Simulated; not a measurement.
Compare A (`FC1(F)O[SiH2][SiH2]1`) with its isomer B (`O=C[Si](F)(F)[SiH3]`).

Computed with an electronic-structure code on PBE0-D4/def2-TZVP structures; ΔE is electronic, products minus reactants. CCSD(T)/CBS adds triple-zeta CCSD(T) − MP2 to the extrapolated MP2 energy (def2 sets, frozen cores). Functionals use def2-TZVPP. B3LYP here is the variant with VWN-RPA as its local correlation; programs differ in this. One conformer a species, not always the lowest.

(1) Which isomer does CCSD(T)/CBS put lower? Give the gap. (An estimate is asked.)

(2) Give E(B) − E(A) in kJ/mol with CCSD/def2-TZVPP, B3LYP-D4, B2PLYP, B3LYP, MP2/def2-TZVPP, HF/def2-TZVPP, PBE0-D4. (An estimate is asked.)

Largest T1 diagnostic: 0.014.

Answers

(1) Computed: B, by 264.7 kJ/mol.

(2) The program gave: CCSD/def2-TZVPP -265.2, B3LYP-D4 -263.4, B2PLYP -267.6, B3LYP -264.6, MP2/def2-TZVPP -267.0, HF/def2-TZVPP -282.5, PBE0-D4 -232.2. None reverses the order clearly.

In def2-TZVPP, CCSD(T) changes the Hartree–Fock value by +21.1 kJ/mol (the triples alone add +3.8 kJ/mol) and MP2 changes it by +15.5 kJ/mol.

Wall-clock times of runs on species here (10 atoms): PBE0-D4/def2-TZVPP single point (2 runs), 3.8 to 4.1 s each; CCSD(T)/def2-TZVPP single point (2 runs), 4.7 to 5 min each. They ran on 4 threads of Arm Neoverse V1. The hosts were shared, so the times are rough. The program was a development build.
